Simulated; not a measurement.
Nudged elastic band run: BH₅O₂S

Input:

```yaml
crystal:
  periodic: [false, false, false]
  atoms:
    - { symbol: B, position_ang: [0.388546, -0.80295, -0.479446] }
    - { symbol: H, position_ang: [0.473645, -1.229014, 0.649072] }
    - { symbol: O, position_ang: [0.919897, -1.488681, -1.512934] }
    - { symbol: H, position_ang: [1.337906, -2.297017, -1.269684] }
    - { symbol: O, position_ang: [-0.229999, 0.359238, -0.738313] }
    - { symbol: H, position_ang: [-0.583131, 0.799066, 0.020915] }
    - { symbol: S, position_ang: [-1.120899, 2.37981, 2.115503] }
    - { symbol: H, position_ang: [-0.588383, 3.443251, 1.507523] }
    - { symbol: H, position_ang: [-0.017282, 2.102897, 2.814067] }
basis:
  gaussian: { orbitals: def2-SVP }
hamiltonian:
  xc: hf
neb:
  order_check: false
  images: 5
  f_tol: 0.05
  max_iterations: 60
  final_atoms:
    - { symbol: B, position_ang: [-0.1452503, 0.45339478, -0.5869589] }
    - { symbol: H, position_ang: [0.2530336, -0.02123441, 4.11925859] }
    - { symbol: O, position_ang: [1.09270987, 0.14232547, -1.03642749] }
    - { symbol: H, position_ang: [1.17401467, -0.63337166, -1.56819825] }
    - { symbol: O, position_ang: [-1.26146077, -0.26195367, -0.84784394] }
    - { symbol: H, position_ang: [-1.16628343, -1.03621644, -1.37857564] }
    - { symbol: S, position_ang: [-0.3625078, 1.94742596, 0.45358029] }
    - { symbol: H, position_ang: [0.91761774, 2.32199355, 0.45442914] }
    - { symbol: H, position_ang: [0.07842643, 0.35423642, 3.4974392] }
  initial_path:
    images:
      - { positions_ang: [[0.388546, -0.80295, -0.479446], [0.473645, -1.229014, 0.649072], [0.919897, -1.488681, -1.512934], [1.337906, -2.297017, -1.269684], [-0.229999, 0.359238, -0.738313], [-0.583131, 0.799066, 0.020915], [-1.120899, 2.37981, 2.115503], [-0.588383, 3.443251, 1.507523], [-0.017282, 2.102897, 2.814067]] }
      - { positions_ang: [[0.26247946, -0.5364433, -0.31901359], [0.26727029, -0.80759726, 0.94386777], [1.04445936, -1.02670835, -1.1999385], [1.40562294, -1.89006602, -1.07310415], [-0.53007263, 0.25965905, -0.76709751], [-0.96063889, 0.28446796, -0.2041426], [-0.68683062, 2.27922158, 1.6306956], [-0.19150508, 2.99963093, 1.67027703], [-0.03048482, 1.70443543, 2.42515893]] }
      - { positions_ang: [[0.13641292, -0.2699366, -0.15858118], [0.06089557, -0.38618052, 1.23866355], [1.16902171, -0.56473571, -0.88694299], [1.47333989, -1.48311505, -0.8765243], [-0.83014626, 0.1600801, -0.79588202], [-1.33814679, -0.23013009, -0.42920019], [-0.25276224, 2.17863316, 1.14588821], [0.20537283, 2.55601085, 1.83303106], [-0.04368765, 1.30597386, 2.03625086]] }
      - { positions_ang: [[0.01034638, -0.00342991, 0.00185124], [-0.14547914, 0.03523621, 1.53345932], [1.29358407, -0.10276306, -0.57394749], [1.54105683, -1.07616407, -0.67994444], [-1.13021988, 0.06050115, -0.82466653], [-1.71565468, -0.74472813, -0.65425779], [0.18130614, 2.07804475, 0.66108081], [0.60225075, 2.11239078, 1.9957851], [-0.05689047, 0.90751228, 1.64734279]] }
      - { positions_ang: [[-0.04151918, 0.14884499, -0.19441881], [-0.01264156, 0.01641267, 2.39539241], [1.226626, -0.02106688, -0.72810749], [1.41870945, -0.9285666, -0.97602905], [-1.17396685, -0.04698379, -0.83239233], [-1.53253093, -0.8418909, -0.89569707], [3.483e-05, 2.03450515, 0.59191397], [0.70737308, 2.18225837, 1.48199978], [-0.01178484, 0.723087, 2.2640416]] }
      - { positions_ang: [[-0.09338474, 0.30111989, -0.39068885], [0.12019602, -0.00241087, 3.2573255], [1.15966793, 0.06062929, -0.88226749], [1.29636206, -0.78096913, -1.27211365], [-1.21771381, -0.15446873, -0.84011814], [-1.34940718, -0.93905367, -1.13713636], [-0.18123649, 1.99096556, 0.52274713], [0.81249541, 2.25212596, 0.96821446], [0.0333208, 0.53866171, 2.8807404]] }
      - { positions_ang: [[-0.1452503, 0.45339478, -0.5869589], [0.2530336, -0.02123441, 4.11925859], [1.09270987, 0.14232547, -1.03642749], [1.17401467, -0.63337166, -1.56819825], [-1.26146077, -0.26195367, -0.84784394], [-1.16628343, -1.03621644, -1.37857564], [-0.3625078, 1.94742596, 0.45358029], [0.91761774, 2.32199355, 0.45442914], [0.07842643, 0.35423642, 3.4974392]] }
```

Run as:

```bash
$ dft run input.yaml --threads 1 --pin off --max-ram 2048MiB --backend cpu --events-out ev --progress --plain --runs-dir out
```

Output, in part (warnings, iteration lines):

```
NEB end point (image 0): max|allowed force component| = 2.092e-2 eV/Å (the criterion of neb.relax_end_points is 1.000e-2)
NEB end point (image 6): max|allowed force component| = 9.184e-3 eV/Å (the criterion of neb.relax_end_points is 1.000e-2)
NEB iter   1: max|band force component| = 3.837e1 eV/Å  barrier→ = 12.8614 eV  barrier← = 12.8428 eV  Δτ_max = 0.2000 Å  (245 SCF iters)
NEB iter   2: max|band force component| = 8.316e0 eV/Å  barrier→ = 3.8044 eV  barrier← = 3.7858 eV  Δτ_max = 0.2000 Å  (183 SCF iters)
NEB iter   3: max|band force component| = 4.489e0 eV/Å  barrier→ = 3.3197 eV  barrier← = 3.3011 eV  Δτ_max = 0.2000 Å  (160 SCF iters)
NEB iter   4: max|band force component| = 1.995e0 eV/Å  barrier→ = 3.0761 eV  barrier← = 3.0574 eV  Δτ_max = 0.2000 Å  (160 SCF iters)
NEB iter   5: max|band force component| = 2.426e0 eV/Å  barrier→ = 2.1999 eV  barrier← = 2.1812 eV  Δτ_max = 0.1009 Å  (167 SCF iters)
NEB iter   6: max|band force component| = 2.110e0 eV/Å  barrier→ = 1.8083 eV  barrier← = 1.7897 eV  Δτ_max = 0.1005 Å  (163 SCF iters)
NEB iter   7: max|band force component| = 1.346e0 eV/Å  barrier→ = 1.4368 eV  barrier← = 1.4182 eV  Δτ_max = 0.1991 Å  (164 SCF iters)
NEB iter   8: max|band force component| = 1.815e0 eV/Å  barrier→ = 0.9247 eV  barrier← = 0.9061 eV  Δτ_max = 0.1002 Å  (168 SCF iters)
NEB iter   9: max|band force component| = 7.702e-1 eV/Å  barrier→ = 0.6874 eV  barrier← = 0.6688 eV  Δτ_max = 0.1982 Å  (165 SCF iters)
NEB iter  10: max|band force component| = 7.363e-1 eV/Å  barrier→ = 0.7246 eV  barrier← = 0.7060 eV  Δτ_max = 0.1954 Å  (166 SCF iters)
NEB iter  11: max|band force component| = 1.382e0 eV/Å  barrier→ = 0.8152 eV  barrier← = 0.7966 eV  Δτ_max = 0.0996 Å  (169 SCF iters)
NEB iter  12: max|band force component| = 8.359e-1 eV/Å  barrier→ = 0.8274 eV  barrier← = 0.8088 eV  CI = image 4  Δτ_max = 0.1939 Å  (164 SCF iters)
NEB iter  13: max|band force component| = 9.719e-1 eV/Å  barrier→ = 0.9212 eV  barrier← = 0.9025 eV  CI = image 4  Δτ_max = 0.2000 Å  (162 SCF iters)
NEB iter  14: max|band force component| = 9.855e-1 eV/Å  barrier→ = 0.7572 eV  barrier← = 0.7386 eV  CI = image 4  Δτ_max = 0.1997 Å  (164 SCF iters)
NEB iter  15: max|band force component| = 1.221e0 eV/Å  barrier→ = 0.5854 eV  barrier← = 0.5668 eV  CI = image 4  Δτ_max = 0.1999 Å  (165 SCF iters)
NEB iter  16: max|band force component| = 1.178e0 eV/Å  barrier→ = 0.5321 eV  barrier← = 0.5134 eV  CI = image 3  Δτ_max = 0.1998 Å  (165 SCF iters)
NEB iter  17: max|band force component| = 1.173e0 eV/Å  barrier→ = 0.4700 eV  barrier← = 0.4513 eV  CI = image 3  Δτ_max = 0.1008 Å  (166 SCF iters)
NEB iter  18: max|band force component| = 1.247e0 eV/Å  barrier→ = 0.4739 eV  barrier← = 0.4552 eV  CI = image 3  Δτ_max = 0.1003 Å  (166 SCF iters)
NEB iter  19: max|band force component| = 1.142e0 eV/Å  barrier→ = 0.4282 eV  barrier← = 0.4096 eV  CI = image 3  Δτ_max = 0.1982 Å  (169 SCF iters)
NEB iter  20: max|band force component| = 1.076e0 eV/Å  barrier→ = 0.4357 eV  barrier← = 0.4171 eV  CI = image 4  Δτ_max = 0.2000 Å  (166 SCF iters)
NEB iter  21: max|band force component| = 1.099e0 eV/Å  barrier→ = 0.6143 eV  barrier← = 0.5957 eV  CI = image 4  Δτ_max = 0.1982 Å  (164 SCF iters)
NEB iter  22: max|band force component| = 1.017e0 eV/Å  barrier→ = 0.4096 eV  barrier← = 0.3910 eV  CI = image 4  Δτ_max = 0.2000 Å  (166 SCF iters)
NEB iter  23: max|band force component| = 1.579e0 eV/Å  barrier→ = 0.4171 eV  barrier← = 0.3985 eV  CI = image 4  Δτ_max = 0.2000 Å  (165 SCF iters)
NEB iter  24: max|band force component| = 2.517e0 eV/Å  barrier→ = 0.5469 eV  barrier← = 0.5282 eV  CI = image 4  Δτ_max = 0.1001 Å  (168 SCF iters)
NEB iter  25: max|band force component| = 2.140e0 eV/Å  barrier→ = 0.5890 eV  barrier← = 0.5704 eV  CI = image 4  Δτ_max = 0.1996 Å  (168 SCF iters)
NEB iter  26: max|band force component| = 2.928e0 eV/Å  barrier→ = 0.7696 eV  barrier← = 0.7510 eV  CI = image 3  Δτ_max = 0.2000 Å  (162 SCF iters)
NEB iter  27: max|band force component| = 1.672e0 eV/Å  barrier→ = 0.4434 eV  barrier← = 0.4247 eV  CI = image 3  Δτ_max = 0.2000 Å  (159 SCF iters)
NEB iter  28: max|band force component| = 1.034e0 eV/Å  barrier→ = 0.3278 eV  barrier← = 0.3092 eV  CI = image 3  Δτ_max = 0.1994 Å  (166 SCF iters)
NEB iter  29: max|band force component| = 1.233e0 eV/Å  barrier→ = 0.4287 eV  barrier← = 0.4101 eV  CI = image 4  Δτ_max = 0.2000 Å  (167 SCF iters)
NEB iter  30: max|band force component| = 3.048e0 eV/Å  barrier→ = 0.6005 eV  barrier← = 0.5818 eV  CI = image 3  Δτ_max = 0.1001 Å  (174 SCF iters)
NEB iter  31: max|band force component| = 1.514e0 eV/Å  barrier→ = 0.4947 eV  barrier← = 0.4760 eV  CI = image 4  Δτ_max = 0.2000 Å  (168 SCF iters)
NEB iter  32: max|band force component| = 2.026e0 eV/Å  barrier→ = 0.5533 eV  barrier← = 0.5347 eV  CI = image 3  Δτ_max = 0.1006 Å  (170 SCF iters)
NEB iter  33: max|band force component| = 1.432e0 eV/Å  barrier→ = 0.5445 eV  barrier← = 0.5259 eV  CI = image 3  Δτ_max = 0.2000 Å  (167 SCF iters)
NEB iter  34: max|band force component| = 1.295e0 eV/Å  barrier→ = 0.5867 eV  barrier← = 0.5680 eV  CI = image 3  Δτ_max = 0.1965 Å  (166 SCF iters)
NEB iter  35: max|band force component| = 1.440e0 eV/Å  barrier→ = 0.4123 eV  barrier← = 0.3937 eV  CI = image 4  Δτ_max = 0.1995 Å  (167 SCF iters)
NEB iter  36: max|band force component| = 1.058e0 eV/Å  barrier→ = 0.6038 eV  barrier← = 0.5852 eV  CI = image 4  Δτ_max = 0.2000 Å  (167 SCF iters)
NEB iter  37: max|band force component| = 3.166e0 eV/Å  barrier→ = 0.6643 eV  barrier← = 0.6456 eV  CI = image 3  Δτ_max = 0.1007 Å  (173 SCF iters)
NEB iter  38: max|band force component| = 2.758e0 eV/Å  barrier→ = 0.4935 eV  barrier← = 0.4748 eV  CI = image 3  Δτ_max = 0.2000 Å  (168 SCF iters)
NEB iter  39: max|band force component| = 8.641e-1 eV/Å  barrier→ = 0.4439 eV  barrier← = 0.4253 eV  CI = image 4  Δτ_max = 0.2000 Å  (166 SCF iters)
NEB iter  40: max|band force component| = 8.933e-1 eV/Å  barrier→ = 0.2250 eV  barrier← = 0.2063 eV  CI = image 4  Δτ_max = 0.1982 Å  (164 SCF iters)
NEB iter  41: max|band force component| = 1.188e0 eV/Å  barrier→ = 0.3979 eV  barrier← = 0.3793 eV  CI = image 4  Δτ_max = 0.2000 Å  (167 SCF iters)
NEB iter  42: max|band force component| = 1.975e0 eV/Å  barrier→ = 0.4209 eV  barrier← = 0.4023 eV  CI = image 3  Δτ_max = 0.2000 Å  (166 SCF iters)
NEB iter  43: max|band force component| = 4.906e-1 eV/Å  barrier→ = 0.2560 eV  barrier← = 0.2373 eV  CI = image 3  Δτ_max = 0.1968 Å  (167 SCF iters)
NEB iter  44: max|band force component| = 1.023e0 eV/Å  barrier→ = 0.3479 eV  barrier← = 0.3293 eV  CI = image 3  Δτ_max = 0.1943 Å  (167 SCF iters)
NEB iter  45: max|band force component| = 1.353e0 eV/Å  barrier→ = 0.4366 eV  barrier← = 0.4180 eV  CI = image 4  Δτ_max = 0.1998 Å  (165 SCF iters)
NEB iter  46: max|band force component| = 1.288e0 eV/Å  barrier→ = 0.6001 eV  barrier← = 0.5815 eV  CI = image 4  Δτ_max = 0.2000 Å  (164 SCF iters)
NEB iter  47: max|band force component| = 1.020e0 eV/Å  barrier→ = 0.4260 eV  barrier← = 0.4073 eV  CI = image 4  Δτ_max = 0.2000 Å  (168 SCF iters)
NEB iter  48: max|band force component| = 1.094e0 eV/Å  barrier→ = 0.2726 eV  barrier← = 0.2540 eV  CI = image 4  Δτ_max = 0.1000 Å  (165 SCF iters)
NEB iter  49: max|band force component| = 9.761e-1 eV/Å  barrier→ = 0.3628 eV  barrier← = 0.3442 eV  CI = image 4  Δτ_max = 0.2000 Å  (167 SCF iters)
NEB iter  50: max|band force component| = 1.971e0 eV/Å  barrier→ = 0.5489 eV  barrier← = 0.5303 eV  CI = image 3  Δτ_max = 0.1002 Å  (164 SCF iters)
NEB iter  51: max|band force component| = 9.600e-1 eV/Å  barrier→ = 0.3766 eV  barrier← = 0.3580 eV  CI = image 3  Δτ_max = 0.2000 Å  (166 SCF iters)
NEB iter  52: max|band force component| = 9.862e-1 eV/Å  barrier→ = 0.3320 eV  barrier← = 0.3133 eV  CI = image 4  Δτ_max = 0.1968 Å  (168 SCF iters)
NEB iter  53: max|band force component| = 1.158e0 eV/Å  barrier→ = 0.3046 eV  barrier← = 0.2860 eV  CI = image 4  Δτ_max = 0.1928 Å  (167 SCF iters)
NEB iter  54: max|band force component| = 1.244e0 eV/Å  barrier→ = 0.3819 eV  barrier← = 0.3632 eV  CI = image 3  Δτ_max = 0.1994 Å  (165 SCF iters)
NEB iter  55: max|band force component| = 1.329e0 eV/Å  barrier→ = 0.3716 eV  barrier← = 0.3529 eV  CI = image 3  Δτ_max = 0.2000 Å  (165 SCF iters)
NEB iter  56: max|band force component| = 1.013e0 eV/Å  barrier→ = 0.3964 eV  barrier← = 0.3777 eV  CI = image 4  Δτ_max = 0.2000 Å  (165 SCF iters)
NEB iter  57: max|band force component| = 1.406e0 eV/Å  barrier→ = 0.2986 eV  barrier← = 0.2799 eV  CI = image 3  Δτ_max = 0.1002 Å  (164 SCF iters)
NEB iter  58: max|band force component| = 1.120e0 eV/Å  barrier→ = 0.3383 eV  barrier← = 0.3197 eV  CI = image 4  Δτ_max = 0.2000 Å  (167 SCF iters)
NEB iter  59: max|band force component| = 3.709e0 eV/Å  barrier→ = 0.4342 eV  barrier← = 0.4156 eV  CI = image 3  Δτ_max = 0.0999 Å  (169 SCF iters)
NEB iter  60: max|band force component| = 2.580e0 eV/Å  barrier→ = 0.2951 eV  barrier← = 0.2765 eV  CI = image 4  Δτ_max = 0.1985 Å  (166 SCF iters)
Error: NEB band did not converge after 60 iterations: max|band force component| = 2.58e0 eV/Å (threshold 5.0e-2); raise `neb.max_iterations` in a new run, which can start from the last band evaluated (`neb.initial_path`, with `crystal.atoms` and `neb.final_atoms` set to its first and last images), …
```

The run ended unconverged. The band didn't meet its force threshold, so its energies are provisional: the largest band force was still 2.58 eV/Å, and over the last iterations the top moved between 0.30 and 0.43 eV. Neighbouring images lie up to 2.1 Å apart, so the band is torn or far too coarse. The orbitals stay closed-shell, which can raise the energy where a bond breaks towards radicals; this wasn't checked here.

Final band (atoms are numbered from 1 in the order of the input):

```json
{"image": "0", "path coordinate (Å)": "0.00", "energy (kcal/mol)": "0.0", "B1–H2 (Å)": "1.21", "S7–H9 (Å)": "1.34", "B1–S7 (Å)": "4.38"}
{"image": "1", "path coordinate (Å)": "2.13", "energy (kcal/mol)": "1.3", "B1–H2 (Å)": "1.21", "S7–H9 (Å)": "1.33", "B1–S7 (Å)": "4.03"}
{"image": "2", "path coordinate (Å)": "4.26", "energy (kcal/mol)": "1.7", "B1–H2 (Å)": "1.21", "S7–H9 (Å)": "1.33", "B1–S7 (Å)": "3.72"}
{"image": "3", "path coordinate (Å)": "6.39", "energy (kcal/mol)": "6.7", "B1–H2 (Å)": "1.15", "S7–H9 (Å)": "1.27", "B1–S7 (Å)": "3.12"}
{"image": "4", "path coordinate (Å)": "8.52", "energy (kcal/mol)": "6.8", "B1–H2 (Å)": "2.34", "S7–H9 (Å)": "2.57", "B1–S7 (Å)": "1.89"}
{"image": "5", "path coordinate (Å)": "10.36", "energy (kcal/mol)": "0.7", "B1–H2 (Å)": "3.60", "S7–H9 (Å)": "3.39", "B1–S7 (Å)": "1.83"}
{"image": "6", "path coordinate (Å)": "12.20", "energy (kcal/mol)": "0.4", "B1–H2 (Å)": "4.75", "S7–H9 (Å)": "3.46", "B1–S7 (Å)": "1.83"}
```

Run time: 6 min on 1 thread of Arm Neoverse V1, on a shared host, peak memory 0.15 GiB.
